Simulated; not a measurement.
Reactions of C$_{2}$H$_{6}$SiTe (`C=C[Te][SiH3]`).

Isolated molecules relaxed with PBE0-D4/def2-TZVP; ΔE leaves out vibrations. CCSD(T)/CBS is the MP2 limit (def2-TZVPP, def2-QZVPP) plus CCSD(T) − MP2 in def2-TZVPP, frozen cores. This one scheme is used for every species. Functionals use def2-TZVPP. Elements past krypton have def2 core potentials. For Br, Ga, Te outer-core shells are correlated without core-valence functions, which leaves a few kJ/mol of doubt a bond. Scalar relativity is left out up to krypton. Each species was taken in one conformer, which may not be the lowest.

```tsv
reaction	CCSD(T)/CBS(def2) (kJ/mol)
`C=C[Te][SiH3]` + `CC(O)F` → `C=COC(C)F` + `[SiH3][TeH]`	?
`C=C[Te][SiH3]` + `CS[SiH3]` → `C=CCS[SiH3]` + `[SiH3][TeH]`	?
`C=C[Te][SiH3]` + `[CH3][AlH][CH2][SiH2]F` → `[CH3][AlH][Te][SiH3]` + `C=CC[SiH2]F`	-115
`C=C[Te][SiH3]` + `C[SiH2][Te]B(O)O` → `OB(O)[Te][SiH3]` + `C=C[Te][SiH2]C`	-1
`C=C[Te][SiH3]` + acetaldehyde → `CC(=O)[Te][SiH3]` + ethylene	-29
`C=C[Te][SiH3]` + `N=CBr` → `N=C[Te][SiH3]` + `C=CBr`	0
`C=C[Te][SiH3]` + `CCl` → `[SiH3][Te]CCl` + ethylene	14
`C=C[Te][SiH3]` + `C[O][Ga]([OH])[Cl]` → `C=C[Te][SiH2]C` + `[OH][Ga]([OH])[Cl]`	-109
`C=C[Te][SiH3]` + `C=CCSC=C` → `C=C[Te]C=C` + `C=CSC[SiH3]`	70
`C=C[Te][SiH3]` + `C[SiH2]Br` → `C[SiH2][Te][SiH3]` + `C=CBr`	?
```

**Question.** Fill in the missing values. (Estimate.)

**Answer.** The program gave: `C=C[Te][SiH3]` + `CC(O)F` → `C=COC(C)F` + `[SiH3][TeH]`: +25.6 kJ/mol; `C=C[Te][SiH3]` + `CS[SiH3]` → `C=CCS[SiH3]` + `[SiH3][TeH]`: -7.7 kJ/mol; `C=C[Te][SiH3]` + `C[SiH2]Br` → `C[SiH2][Te][SiH3]` + `C=CBr`: +49.8 kJ/mol.

Largest T1 diagnostic: 0.015, for `CC(=O)[Te][SiH3]`.

Wall times of runs on species here (5 to 14 atoms): PBE0-D4/def2-TZVPP single point (27 runs), 0.5 to 10 s each on 2 to 4 threads, plus one NVIDIA H100 GPU for 3 of the runs; PBE0-D4/def2-TZVP vibrational analysis (19 runs), 12 s to 3.9 min each on 2 to 4 threads, plus one NVIDIA H100 GPU for 2 of the runs. They ran on various AMD EPYC, Arm Neoverse and Intel Xeon processors (where recorded). Some hosts and some GPUs were shared, so the times are rough. The program was a development build.
